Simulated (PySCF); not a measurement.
Job file and geometry (Å, from GFN2-xTB) of an NMR shielding run on SMILES [SiH3]O[SiH2][AsH][SiH3], AsH₉OSi₃, GIAO PBE0/pcSseg-1 NMR shielding, non-relativistic, gas phase in PySCF; density fitting, a coarse starting grid and PySCF grid level 2 are the driver's defaults:

```
$ OMP_NUM_THREADS=1 python probes_run.py task.json out

{"job": {"kind": "nmr", "xc": "PBE0", "basis": "pcSseg-1"}, "charge": 0, "multiplicity": 1}
Si    -2.085891     0.985127    -0.401028
O     -1.492163     0.369719     0.965918
Si    -0.513168    -0.710559     1.696266
As     0.767094    -1.742814     0.068167
Si     2.149541     0.067892    -0.388278
H     -3.529512     1.043975    -0.197171
H     -1.721378     0.090592    -1.509757
H     -1.465075     2.298993    -0.560537
H     -1.428870    -1.636751     2.378009
H      0.176633     0.105492     2.705243
H      1.720552    -2.328283     1.082598
H      3.269358    -0.352937    -1.247050
H      1.400782     1.096203    -1.124277
H      2.751420     0.712879     0.789756
```

Q: Write the output of this run.

A: 
```
coarse grid: 54000 points
cycle   1  E = -3183.9453032475  dE = -5.772e-01  |g| = 1.007e+00  |ddm| = 3.488e+00
cycle   2  E = -3183.7223398372  dE =  2.230e-01  |g| = 1.390e+00  |ddm| = 1.672e+00
cycle   3  E = -3184.0503270994  dE = -3.280e-01  |g| = 2.487e-01  |ddm| = 1.348e+00
cycle   4  E = -3184.0608587441  dE = -1.053e-02  |g| = 4.487e-02  |ddm| = 1.931e-01
cycle   5  E = -3184.0610166455  dE = -1.579e-04  |g| = 9.180e-03  |ddm| = 3.588e-02
cycle   6  E = -3184.0610297793  dE = -1.313e-05  |g| = 2.346e-03  |ddm| = 1.424e-02
cycle   7  E = -3184.0610313575  dE = -1.578e-06  |g| = 4.827e-04  |ddm| = 4.452e-03
final grid: 108408 points
cycle   8  E = -3184.0610862465  dE = -2.536e-08  |g| = 5.550e-04  |ddm| = 1.998e-03
cycle   9  E = -3184.0610862159  dE =  3.062e-08  |g| = 7.177e-04  |ddm| = 1.806e-03
cycle  10  E = -3184.0610863453  dE = -1.295e-07  |g| = 7.119e-05  |ddm| = 9.114e-04
cycle  11  E = -3184.0610863464  dE = -1.110e-09  |g| = 1.583e-05  |ddm| = 7.927e-05
cycle  12  E = -3184.0610863465  dE = -4.911e-11  |g| = 3.315e-06  |ddm| = 1.301e-05
converged SCF energy = -3184.0610863465

GIAO shielding tensors (ppm)
atom      isotropic    diamagn.    paramagn.     s11        s22        s33       span
  0 Si     392.388     880.013    -487.625    351.583    366.077    459.503    107.920
  1 O      327.859     400.710     -72.851    222.866    365.360    395.351    172.486
  2 Si     355.125     878.875    -523.749    301.844    350.956    412.576    110.732
  3 As    2060.834    2881.932    -821.098   1896.007   1987.819   2298.678    402.671
  4 Si     432.873     880.386    -447.513    392.770    431.957    473.892     81.122
  5 H       26.661      28.596      -1.935     22.930     24.619     32.435      9.505
  6 H       26.619      31.050      -4.431     22.572     26.956     30.328      7.757
  7 H       26.657      30.151      -3.494     23.207     25.036     31.728      8.521
  8 H       25.748      28.086      -2.338     21.534     24.336     31.374      9.839
  9 H       25.764      29.034      -3.270     21.720     24.584     30.989      9.268
 10 H       30.654      29.881       0.773     22.846     24.474     44.643     21.797
 11 H       27.396      28.781      -1.384     23.187     24.885     34.118     10.930
 12 H       27.508      30.296      -2.788     23.295     26.186     33.043      9.748
 13 H       27.376      29.300      -1.924     23.425     24.857     33.846     10.420
```

Relativistic effects, spin–orbit coupling among them, are left out; they matter for As and for the light atoms bonded to it.

Size and cost of the density-fitted run: 175 basis functions, 33 s wall time on 1 thread of an Arm Neoverse V1, shared host; peak memory 0.84 GiB.
